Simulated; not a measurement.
Input (r2SCAN/def2-TZVPD):

Input:
```yaml
crystal:
  periodic: [false, false, false]
  atoms:
    - {symbol: Os, position_ang: [-0.00000000, -0.00000000, -0.16520774]}
    - {symbol: O, position_ang: [0.00000000, 0.00000000, 1.56947353]}
basis:
  gaussian:
    orbitals: def2-TZVPD
hamiltonian:
  xc: {name: r2SCAN}
magnetization: {spin_polarized: true, initial_magnetization: 4}
output: {forces: true}
```

Output:

```
Functional definition: r2SCAN
integrals: 0.02 GiB planned
557 factors; their error is unknown
mean field: 0.26 GiB planned
mean field evaluation 1: about -4505.4591 eV, gradient 4.6e1 eV
mean field evaluation 2: about -4329.6434 eV, gradient 1.6e2 eV
mean field evaluation 4: about -4511.1743 eV, gradient 2.3e1 eV
mean field evaluation 8: about -4513.3077 eV, gradient 2.4e-1 eV
mean field evaluation 16: about -4513.3025 eV, gradient 6.9e-4 eV
mean field evaluation 32: about -4513.3025 eV, gradient 3.1e-2 eV
mean field -4513.30254498 eV, -165.8608093016 hartree, gradient 6.3e-6 eV, S^2 6.020727; 8 other end points of the search recorded, 0 dependent functions left out
the calculation of the forces begins
reference -4513.30256742 eV, -165.8608101263 hartree; 14, 10 occupied and 69, 73 virtual orbitals, 557 factors
Total energy: -4513.30256742 eV, -165.8608101263 hartree
Atom 0 at    -0.000000    -0.000000    -0.165208 Å, force    -0.000000    -0.000000     0.729141 eV/Å
Atom 1 at     0.000000     0.000000     1.569474 Å, force     0.000000     0.000000    -0.729141 eV/Å
Dipole moment:    -0.000000    -0.000000    -0.650160 e Å
```

The spin state was set by rule; other spins were not relaxed.
